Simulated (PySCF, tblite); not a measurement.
Isomers of C7H13O2P, one GFN2-xTB conformer each. Single-point energies are computed at PBE0/pcSseg-1 (PySCF, gas phase, no added dispersion term), electronic only.

Question: Rank them by PBE0/pcSseg-1 energy, lowest first (kJ/mol).
A. `[CH3:1][CH2:2][P:3]([C:4](=[O:5])[O:6][CH3:7])[CH:8]1[CH2:9][CH2:10]1` with C1–C2–P3–C4 -175°, C2–P3–C4–O5 -25°, P3–C4–O6–C7 177°, C2–P3–C8–C9 102°
B. `[O:1]=[P:2]1([CH:3]2[CH2:4][CH2:5]2)[CH2:6][CH2:7][O:8][CH2:9][CH2:10]1` with O1–P2–C3–C4 -33°, P2–C3–C4–C5 106°, O1–P2–C6–C7 67°, P2–C6–C7–O8 63°, C6–C7–O8–C9 -70°
C. `[CH2:1]=[CH:2][P@@:3]1(=[O:4])[CH2:5][CH2:6][CH2:7][C@@H:8]1[O:9][CH3:10]` with C1–C2–P3–O4 1°, C7–C8–O9–C10 167°, C2–P3–C5–C6 120°, P3–C5–C6–C7 -38°, C5–C6–C7–C8 54°, C6–C7–C8–O9 76°
D. `[CH3:1][C:2]#[C:3][P@@:4](=[O:5])([OH:6])[C:7]([CH3:8])([CH3:9])[CH3:10]` with C3–P4–O6–H -114°
E. `[CH3:1][O:2][CH2:3][P:4]1[CH2:5][CH2:6][C:7](=[O:8])[CH2:9][CH2:10]1` with C1–O2–C3–P4 -174°, O2–C3–P4–C5 -167°, C3–P4–C5–C6 159°, P4–C5–C6–C7 -64°, C5–C6–C7–O8 -116°, C6–C7–C9–C10 -63°
F. `[CH3:1][CH2:2][P@@:3](=[O:4])([OH:5])[C:6]1=[CH:7][CH2:8][CH2:9][CH2:10]1` with C1–C2–P3–O4 64°, C2–P3–O5–H -133°, C2–P3–C6–C7 122°, C6–C7–C8–C9 -12°, C7–C8–C9–C10 19°, C8–C9–C10–C6 -19°, P3–C6–C10–C9 -168°
G. `[CH2:1]=[C:2]([CH3:3])[P:4]1(=[O:5])[CH2:6][CH2:7][O:8][CH2:9][CH2:10]1` with C1–C2–P4–O5 180°, C2–P4–C6–C7 -165°, P4–C6–C7–O8 63°, C6–C7–O8–C9 -70°, C7–O8–C9–C10 70°

Answer: F (0.0), D (123.8), G (132.4), B (133.4), C (165.4), E (172.9), A (176.3).

As drawn, the lowest has an O–H bond, a P=O bond and a C=C bond outside aromatic rings, which the highest lacks; the highest has a three-membered ring, a C=O bond and a C(=O)–O unit, which the lowest lacks. Neighbours about 10 kJ/mol apart or less (CC#C[P@@](=O)(O)C(C)(C)C and C=C(C)P1(=O)CCOCC1; C=C(C)P1(=O)CCOCC1 and O=P1(C2CC2)CCOCC1; C=C[P@@]1(=O)CCC[C@@H]1OC and COCP1CCC(=O)CC1; COCP1CCC(=O)CC1 and CCP(C(=O)OC)C1CC1) can change places with a better method, another conformer or zero-point energy. GFN2-xTB itself gives, in the same order: 0.0, 105.2, 126.7, 106.2, 153.8, 254.2, 263.0. Both levels put the same isomer lowest; measured from each level's own lowest isomer, the values differ by up to 86.7 kJ/mol (CCP(C(=O)OC)C1CC1: 263.0 against 176.3).

Question: Which frontier levels, dipoles and rotational constants go with these structures?

Answer: 
| SMILES | HOMO (eV, PBE0/pcSseg-1) | LUMO (eV) | dipole (D) | A, B, C (MHz) |
| --- | --- | --- | --- | --- |
| CC[P@@](=O)(O)C1=CCCC1 | -7.43 | -0.30 | 2.91 | 1761, 789.4, 741.7 |
| CC#C[P@@](=O)(O)C(C)(C)C | -7.81 | 0.07 | 3.34 | 1632, 789.3, 692.7 |
| C=C(C)P1(=O)CCOCC1 | -7.43 | -0.60 | 2.91 | 2136, 810.2, 786.2 |
| O=P1(C2CC2)CCOCC1 | -7.45 | 1.02 | 3.04 | 2536, 786.1, 725.3 |
| C=C[P@@]1(=O)CCC[C@@H]1OC | -6.77 | -0.62 | 3.67 | 1467, 1063, 805.3 |
| COCP1CCC(=O)CC1 | -6.96 | -0.45 | 2.99 | 2684, 578.6, 533.2 |
| CCP(C(=O)OC)C1CC1 | -6.88 | -0.09 | 2.08 | 1465, 911.2, 603.3 |

Question: What happens when harmonic zero-point energies from GFN2-xTB frequencies are added?

Answer: 
| SMILES | ZPE (kJ/mol) | electronic (kJ/mol) | with ZPE (kJ/mol) |
| --- | --- | --- | --- |
| CC[P@@](=O)(O)C1=CCCC1 | 495.1 | 0.0 | 0.0 |
| CC#C[P@@](=O)(O)C(C)(C)C | 485.7 | 123.8 | 114.4 |
| C=C(C)P1(=O)CCOCC1 | 493.9 | 132.4 | 131.2 |
| O=P1(C2CC2)CCOCC1 | 499.2 | 133.4 | 137.5 |
| C=C[P@@]1(=O)CCC[C@@H]1OC | 493.4 | 165.4 | 163.7 |
| COCP1CCC(=O)CC1 | 493.9 | 172.9 | 171.7 |
| CCP(C(=O)OC)C1CC1 | 490.5 | 176.3 | 171.7 |

The zero-point energies span 13.5 kJ/mol. The order is unchanged.

Wall times with 23 atoms in the input, where recorded: PBE0/pcSseg-1 NMR shielding in PySCF (7 runs), 53 s to 3.6 min each. They ran on one thread of Arm Neoverse V1 or Intel Xeon 6975P-C (where recorded). Some hosts were shared with other jobs.
